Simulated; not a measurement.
`[F][Al]1[CH2][SiH2]1`, charge 0, multiplicity 1.

(1) Give a relaxed structure at PBE0-D4/def2-TZVP. (Estimate.)

Answers

(1) The program gave:
Cartesian coordinates in Å:
```
F 0.631 2.323 -1.958
Al 0.299 1.008 -1.030
C -0.101 0.492 0.783
Si -0.053 -1.147 -0.269
H -1.153 0.768 0.958
H 0.437 0.550 1.728
H 1.175 -1.941 0.013
H -1.234 -2.053 -0.225
```

Wall-clock time of a run on this molecule: PBE0-D4/def2-TZVP vibrational analysis, 54 s. It ran on 2 threads of Intel Xeon 6975P-C. Shared host; development build.
